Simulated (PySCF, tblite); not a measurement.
Isomers of C5H12FNSi2, one GFN2-xTB conformer each. Single-point energies are computed at PBE0/pcSseg-1 (PySCF, gas phase, no added dispersion term), electronic only.

```json
{"SMILES": "C[C@H](C#N)C[SiH2][SiH2]CF", "GFN2-xTB relative energy (kJ/mol)": "364.5"}
{"SMILES": "F[SiH2]N([SiH3])/C=C\\C1CC1", "GFN2-xTB relative energy (kJ/mol)": "0.0"}
{"SMILES": "C=C[Si@@H](N[SiH3])C1(F)CC1", "GFN2-xTB relative energy (kJ/mol)": "270.4"}
{"SMILES": "C=C(F)[Si@@H]1C[C@@H]1N(C)[SiH3]", "GFN2-xTB relative energy (kJ/mol)": "388.0"}
{"SMILES": "C=C(C)/C=C\\N([SiH3])[SiH2]F", "GFN2-xTB relative energy (kJ/mol)": "9.0"}
```

Conformers: `[CH3:1][C@H:2]([C:3]#[N:4])[CH2:5][SiH2:6][SiH2:7][CH2:8][F:9]` with C1–C2–C5–Si6 -64°, C2–C5–Si6–Si7 -166°, C5–Si6–Si7–C8 -162°, Si6–Si7–C8–F9 -48°; `[F:1][SiH2:2][N:3]([SiH3:4])/[CH:5]=[CH:6]\[CH:7]1[CH2:8][CH2:9]1` with F1–Si2–N3–Si4 -8°, Si2–N3–C5–C6 -138°, C5–C6–C7–C8 157°; `[CH2:1]=[CH:2][Si@@H:3]([NH:4][SiH3:5])[C:6]1([F:7])[CH2:8][CH2:9]1` with C1–C2–Si3–N4 -11°, C2–Si3–N4–Si5 151°, C2–Si3–C6–F7 168°; `[CH2:1]=[C:2]([F:3])[Si@@H:4]1[CH2:5][C@@H:6]1[N:7]([CH3:8])[SiH3:9]` with C1–C2–Si4–C5 26°, C5–C6–N7–C8 -152°; `[CH2:1]=[C:2]([CH3:3])/[CH:4]=[CH:5]\[N:6]([SiH3:7])[SiH2:8][F:9]` with C1–C2–C4–C5 120°, C4–C5–N6–Si7 141°, C5–N6–Si8–F9 -152°.

Problem. What does PBE0/pcSseg-1 give for the same structures?

Solution. 
| SMILES | PBE0/pcSseg-1 E (Eh) | PBE0/pcSseg-1 (kJ/mol) | GFN2-xTB (kJ/mol) | point group |
| --- | --- | --- | --- | --- |
| C=C(C)/C=C\N([SiH3])[SiH2]F | -930.67403 | 0.0 | 9.0 | C1 |
| F[SiH2]N([SiH3])/C=C\C1CC1 | -930.66526 | 23.0 | 0.0 | C1 |
| C=C[Si@@H](N[SiH3])C1(F)CC1 | -930.61631 | 151.5 | 270.4 | C1 |
| C[C@H](C#N)C[SiH2][SiH2]CF | -930.60189 | 189.4 | 364.5 | C1 |
| C=C(F)[Si@@H]1C[C@@H]1N(C)[SiH3] | -930.55699 | 307.3 | 388.0 | C1 |

GFN2-xTB puts F[SiH2]N([SiH3])/C=C\C1CC1 lowest instead; measured from each level's own lowest isomer, the values differ by up to 175.1 kJ/mol (C[C@H](C#N)C[SiH2][SiH2]CF: 364.5 against 189.4). As drawn, the lowest has an Si–F bond, which the highest lacks; the highest has a three-membered ring and an Si–C bond, which the lowest lacks.

Problem. Which frontier levels, dipoles and rotational constants go with these structures?

Solution. 
```csv
SMILES,"HOMO (eV, PBE0/pcSseg-1)",LUMO (eV),dipole (D),"A, B, C (MHz)"
C=C(C)/C=C\N([SiH3])[SiH2]F,-6.58,-0.58,1.70,"1614, 828.7, 657.4"
F[SiH2]N([SiH3])/C=C\C1CC1,-6.24,0.01,1.75,"2395, 577.3, 516.8"
C=C[Si@@H](N[SiH3])C1(F)CC1,-7.35,-0.58,2.35,"1190, 1062, 676.6"
C[C@H](C#N)C[SiH2][SiH2]CF,-8.42,-0.56,3.23,"3045, 383.6, 353.3"
C=C(F)[Si@@H]1C[C@@H]1N(C)[SiH3],-5.87,-0.70,1.34,"1817, 704.5, 646.8"
```

Problem. What happens when harmonic zero-point energies from GFN2-xTB frequencies are added?

Solution. 
```tsv
SMILES	ZPE (kJ/mol)	electronic (kJ/mol)	with ZPE (kJ/mol)
C=C(C)/C=C\N([SiH3])[SiH2]F	396.9	0.0	0.0
F[SiH2]N([SiH3])/C=C\C1CC1	402.1	23.0	28.2
C=C[Si@@H](N[SiH3])C1(F)CC1	399.6	151.5	154.3
C[C@H](C#N)C[SiH2][SiH2]CF	401.6	189.4	194.0
C=C(F)[Si@@H]1C[C@@H]1N(C)[SiH3]	399.9	307.3	310.3
```

The zero-point energies span 5.2 kJ/mol. The order is unchanged.

Wall times with 21 atoms in the input: PBE0/pcSseg-1 NMR shielding in PySCF (5 runs), 47 s to 2.5 min each. They ran on one thread of various AMD EPYC and Arm Neoverse processors. Each time covers all that its run computed. The hosts were shared with other jobs.
